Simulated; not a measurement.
Species: CH₂B₂ (charge 0, multiplicity 1), formula CH2B2.

Problem. How many basis functions does frozen-core CCSD(T)/cc-pVTZ // B3LYP-D3(BJ)/def2-TZVP run with an electronic-structure code use, how many core orbitals are frozen, and how many electrons are correlated?

Solution. 118 basis functions and 3 frozen orbitals, which leaves 12 correlated electrons. Core time is of the order of seconds.
